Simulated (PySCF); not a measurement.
```xyz
20

C     -1.9757    -1.8191     0.1691
C     -1.3285    -0.4721     0.0169
C     -2.0642     0.6860    -0.1570
C     -1.4438     1.9528    -0.2998
C     -0.0721     2.0669    -0.2690
C      0.7299     0.9073    -0.0928
C      2.1480     0.9478    -0.0510
C      2.8558    -0.2205     0.1232
C      2.1350    -1.4352     0.2560
N      0.8232    -1.5145     0.2227
C      0.1015    -0.3737     0.0516
H     -1.6320    -2.5098    -0.6165
H     -1.6897    -2.2851     1.1249
H     -3.0714    -1.7413     0.1228
H     -3.1553     0.6235    -0.1851
H     -2.0658     2.8409    -0.4350
H      0.4149     3.0392    -0.3783
H      2.6592     1.9085    -0.1580
H      3.9472    -0.2262     0.1601
H      2.6837    -2.3752     0.3954
```

Charge 0, multiplicity 1.

Problem. Give the Mulliken and meta-Löwdin atomic charges from TPSSh-D3(BJ)/def2-TZVP // B3LYP-D3(BJ)/def2-SVP (PySCF).

Solution. 
```csv
atom,Mulliken (e),meta-Löwdin (e)
C1,-0.34,-0.32
C2,-0.03,0.03
C3,-0.11,-0.12
C4,-0.11,-0.11
C5,-0.20,-0.12
C6,0.11,-0.01
C7,-0.18,-0.08
C8,-0.09,-0.15
C9,-0.08,0.01
N10,-0.22,-0.26
C11,0.22,0.09
H12,0.13,0.13
H13,0.13,0.13
H14,0.11,0.10
H15,0.10,0.11
H16,0.11,0.12
H17,0.10,0.11
H18,0.11,0.12
H19,0.12,0.12
H20,0.11,0.12
```
